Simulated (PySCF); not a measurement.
Species: C8H11P.
Atom-mapped SMILES: `[CH:1]#[C:2][CH2:3][P@@:4]1(=[CH2:5])[CH:6]=[C:7]1[CH2:8][CH3:9]` (hydrogens: H10 on C1; H11, H12 on C3; H13, H14 on C5; H15 on C6; H16, H17 on C8; H18, H19, H20 on C9)

Structure used (PBE0-D3(BJ)/def2-SVP), in Å, numbered top down from 1:
```
atom  x, y, z in Å
C1     1.6996   -2.4303   -0.7267
C2     1.9821   -1.2525   -0.7336
C3     2.2795    0.1642   -0.7362
P4     0.8414    1.2184   -0.2670
C5     1.3780    2.7418    0.1156
C6    -0.6731    0.7739   -1.0140
C7    -0.5686    0.2163    0.2077
C8    -1.3905   -0.5749    1.1511
C9    -2.7656   -0.9416    0.6153
H10    1.4639   -3.4782   -0.7296
H11    2.6189    0.5048   -1.7280
H12    3.0843    0.4050   -0.0218
H13    0.6658    3.5519    0.2741
H14    2.3902    2.8383    0.5115
H15   -1.4094    0.8672   -1.8189
H16   -0.8133   -1.4765    1.4196
H17   -1.4697    0.0018    2.0895
H18   -3.3521   -0.0408    0.3774
H19   -3.3350   -1.5306    1.3494
H20   -2.6829   -1.5390   -0.3057
```

Level: PBE0/pcSseg-1 in PySCF, non-relativistic, on one gas-phase PBE0-D3(BJ)/def2-SVP geometry that isn't relaxed in the solvent. The solvent is an IEF-PCM continuum (Bondi radii, 1.10 Å for H, scaled by 1.2). Specific hydrogen bonds and non-electrostatic terms are outside this model.

Gas phase at PBE0/pcSseg-1: HOMO -5.08 eV, LUMO -0.27 eV, dipole 2.68 D.

What does the continuum do to the energy, the frontier levels and the dipole at PBE0/pcSseg-1 in cyclohexane and benzene?

```csv
solvent,ε,E(solvent) − E(gas) (kJ/mol),polarisation term (kJ/mol),distortion of the solute (kJ/mol),HOMO (eV),LUMO (eV),dipole (D)
cyclohexane,2.017,-11.75,-12.36,0.61,-5.17,-0.24,3.03
benzene,2.271,-13.42,-14.21,0.79,-5.19,-0.23,3.08
```

The first energy column is the sum of the next two and covers electrostatics alone. From cyclohexane to benzene the lowering changes by a factor 1.14, Onsager's factor (ε − 1)/(2ε + 1) by 1.14 and ε itself by 1.1.

Which radius a makes the point-dipole formula ΔE = −[(ε − 1)/(2ε + 1)]·μ²/a³ give the value in benzene, with the gas-phase dipole?

μ = 1.053 au and |ΔE| = 0.00511 Eh give a = 1.95 Å; the farthest nucleus lies 3.91 Å from the centroid of the nuclei, so such a sphere wouldn't even hold the nuclei. The formula assumes a rigid point dipole at the centre of a sphere.

Give the dipole vector in the frame of the coordinates (D, pointing from negative to positive charge), gas and benzene.

Gas (-1.34, -2.30, 0.24), solvent (-1.53, -2.66, 0.25). Its length changes by +15 % and its direction by less than 1°.

Which ESP-fitted charges (PBE0/pcSseg-1) respond most in benzene (means over atoms taken as equivalent)?

```tsv
atoms	environment	gas (e)	solvent (e)	change
C5	carbon bonded to P and 2 H	-1.155	-1.217	-0.062
P4	phosphorus bonded to 4 C	+0.552	+0.583	+0.031
C3	sp3 carbon bound to phosphorus	-0.459	-0.482	-0.023
C6	alkene CH carbon	-0.145	-0.161	-0.016
H12	methylene hydrogen	+0.235	+0.249	+0.014
C1	terminal alkyne carbon	-0.472	-0.484	-0.012
H15	vinylic hydrogen	+0.124	+0.137	+0.013
H10	alkyne hydrogen	+0.320	+0.332	+0.012
```

Which Mayer bond orders change most in benzene?

```tsv
bond	length (Å)	gas	solvent	change
P4–C5	1.660	1.598	1.581	-0.017
C1–C2	1.211	2.551	2.535	-0.016
C7–P4	1.794	0.851	0.862	+0.011
P4–C6	1.746	0.978	0.985	+0.007
C6–C7	1.347	1.509	1.502	-0.007
C2–C3	1.448	1.079	1.084	+0.005
C3–H11	1.102	0.900	0.895	-0.005
C3–H12	1.103	0.903	0.898	-0.005
```

On Arm Neoverse V2, one thread, shared host with 96 logical CPUs at a one-minute load of 27, this took 37 s wall and 1.3 GiB of memory at its peak. This is the whole shielding run at PBE0/pcSseg-1 in benzene, SCF included.
